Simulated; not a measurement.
Reactions of C2H8S2Sn (`C[S][SnH2][S]C`).

Gas-phase electronic energies from the program, PBE0-D4/def2-TZVP geometries. CBS: MP2 limit from def2 TZ/QZ plus the TZ coupled-cluster correction, frozen cores. This one scheme is used for every species. Functionals use def2-TZVPP. def2 core potentials past Kr. For Cd, Sn outer-core shells are correlated without core-valence functions, which leaves a few kJ/mol of doubt a bond. Scalar relativity is left out up to krypton. One conformer a species, not always the lowest.

```tsv
reaction	ωB97X-V (kJ/mol)	ωB97M-V (kJ/mol)	PBE0-D4 (kJ/mol)
`C[S][SnH2][S]C` + `C[CH2][ZnH]` → `C[S][SnH2][CH3]` + `CS[CH2][ZnH]`	61	61	64
`C[S][SnH2][S]C` + `CBCl` → `C[S][SnH2][CH3]` + `CSBCl`	-1	-1	-1
`C[S][SnH2][S]C` + `[NH2][Cd][Cl]` → `C[S][SnH2][Cl]` + `C[S][Cd][NH2]`	10	9	9
`C[S][SnH2][S]C` + `[SiH]S` → `C[S][SnH3]` + `CS[Si]S`	-39	-41	-44
`C[S][SnH2][S]C` + `COB(Cl)Cl` → `C[O][SnH2][S]C` + `CSB(Cl)Cl`	98	102	101
`C[S][SnH2][S]C` + `CO[SiH](Cl)Cl` → `C[S][SnH2][Cl]` + `CO[SiH](Cl)SC`	5	7	7
```

Give the CCSD(T)/CBS values in the same order. (Estimate.)

The program gave: 61, -2, 12, -34, 99, 10 kJ/mol.

Largest T1 diagnostic: 0.016, for `[SiH]S`.

Wall-clock times of runs on species here: PBE0-D4/def2-TZVP vibrational analysis (13 runs), 30 s to 5.9 min each. They ran on 2 to 4 threads of Arm Neoverse V1 or Arm Neoverse V2 (where recorded). Some shared hosts; development build.
